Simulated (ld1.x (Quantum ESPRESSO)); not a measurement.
## Plane-wave convergence, TM potential for Lr (Z = 103)

- Element: Lr
- Generator: ld1.x (Quantum ESPRESSO) 7.5
- Type: norm-conserving Troullier–Martins (Kleinman–Bylander form)
- Functional: PBEsol
- Relativity: scalar-relativistic
- Frozen core: [Xe] 4f14 5d10
- Valence charge: 25
- Reference configuration: 5f14 6s2 6p6 6d0 7s2 7p0 (charge +1)
- Partial waves: 6s (bound): rc 1.30 bohr; 6p (bound): rc 1.90 bohr; 6d (bound, empty): rc 3.40 bohr; 5f (bound): rc 0.80 bohr
- Local potential: all-electron potential smoothed inside 1.50 bohr (lloc = -1)
- Core correction: Bessel-smoothed model core inside 0.80 bohr

Occupied shells without a wave of their own: 7s. They enter only through the test configuration that unscreens the potential, and ld1.x also counts them in the model core charge.

The pseudo-atom Hamiltonian at the reference potential is diagonalised in spherical Bessel functions j_l(qr) that vanish at 20 bohr, with q² up to the cutoff. All-electron valence levels (Ry): 6s -5.8207, 7s -0.8467, 6p -2.7800, 7p -0.4347, 6d -0.5939, 5f -1.4516.

Problem. How do the lowest levels (Ry) of each channel move with the cutoff, and are there ghosts?

Solution.

```json
{"cutoff (Ry)": "8", "s #1": "-5.0753", "s #2": "-0.8076", "s #3": "-0.2270", "p #1": "-2.6482", "p #2": "-0.4176", "d #1": "-0.5565", "d #2": "-0.1372", "f #1": "-0.0692", "f #2": "0.0197", "Σ f·Δε (mRy)": "21759.4"}
{"cutoff (Ry)": "15", "s #1": "-5.2835", "s #2": "-0.8144", "s #3": "-0.2283", "p #1": "-2.7566", "p #2": "-0.4397", "d #1": "-0.5933", "d #2": "-0.1425", "f #1": "-0.0697", "f #2": "0.0182", "Σ f·Δε (mRy)": "20670.5"}
{"cutoff (Ry)": "25", "s #1": "-5.6596", "s #2": "-0.8410", "s #3": "-0.2329", "p #1": "-2.7715", "p #2": "-0.4399", "d #1": "-0.5939", "d #2": "-0.1426", "f #1": "-0.0702", "f #2": "0.0168", "Σ f·Δε (mRy)": "19768.9"}
{"cutoff (Ry)": "35", "s #1": "-5.7701", "s #2": "-0.8487", "s #3": "-0.2341", "p #1": "-2.7791", "p #2": "-0.4400", "d #1": "-0.5939", "d #2": "-0.1426", "f #1": "-0.0708", "f #2": "0.0151", "Σ f·Δε (mRy)": "19479.1"}
{"cutoff (Ry)": "50", "s #1": "-5.7798", "s #2": "-0.8525", "s #3": "-0.2354", "p #1": "-2.7795", "p #2": "-0.4405", "d #1": "-0.5939", "d #2": "-0.1426", "f #1": "-0.0723", "f #2": "0.0107", "Σ f·Δε (mRy)": "19429.0"}
{"cutoff (Ry)": "70", "s #1": "-5.8092", "s #2": "-0.8679", "s #3": "-0.2406", "p #1": "-2.7801", "p #2": "-0.4408", "d #1": "-0.5939", "d #2": "-0.1426", "f #1": "-0.1014", "f #2": "-0.0410", "Σ f·Δε (mRy)": "18928.2"}
{"cutoff (Ry)": "100", "s #1": "-5.8185", "s #2": "-0.8730", "s #3": "-0.2424", "p #1": "-2.7801", "p #2": "-0.4408", "d #1": "-0.5939", "d #2": "-0.1426", "f #1": "-0.7302", "f #2": "-0.0666", "Σ f·Δε (mRy)": "10096.4"}
{"cutoff (Ry)": "140", "s #1": "-5.8205", "s #2": "-0.8737", "s #3": "-0.2426", "p #1": "-2.7801", "p #2": "-0.4408", "d #1": "-0.5939", "d #2": "-0.1426", "f #1": "-1.1953", "f #2": "-0.0675", "Σ f·Δε (mRy)": "3578.9"}
{"cutoff (Ry)": "180", "s #1": "-5.8210", "s #2": "-0.8739", "s #3": "-0.2427", "p #1": "-2.7801", "p #2": "-0.4408", "d #1": "-0.5939", "d #2": "-0.1426", "f #1": "-1.3671", "f #2": "-0.0677", "Σ f·Δε (mRy)": "1172.8"}
{"cutoff (Ry)": "260", "s #1": "-5.8211", "s #2": "-0.8739", "s #3": "-0.2427", "p #1": "-2.7801", "p #2": "-0.4408", "d #1": "-0.5939", "d #2": "-0.1426", "f #1": "-1.4447", "f #2": "-0.0678", "Σ f·Δε (mRy)": "86.5"}
{"cutoff (Ry)": "400", "s #1": "-5.8211", "s #2": "-0.8739", "s #3": "-0.2427", "p #1": "-2.7801", "p #2": "-0.4408", "d #1": "-0.5939", "d #2": "-0.1426", "f #1": "-1.4508", "f #2": "-0.0678", "Σ f·Δε (mRy)": "0.0"}
```

Result: no extra level below or beside the all-electron valence levels (s, p, d, f tested); 10 mRy is reached at over 300 Ry and 1 mRy at over 300 Ry.

The potential misses its own reference levels by up to 0.4 eV. ld1.x takes every shell without a wave as core, so the model core holds the 7s electrons as well and exchange and correlation see them twice. This cancels in the reference configuration, but the file is broken for other ones, and its errors say nothing about a proper core correction. Its largest configuration-test error is -1954 meV.

Timing: the run behind this took 3.7 s on one thread (processor not recorded).
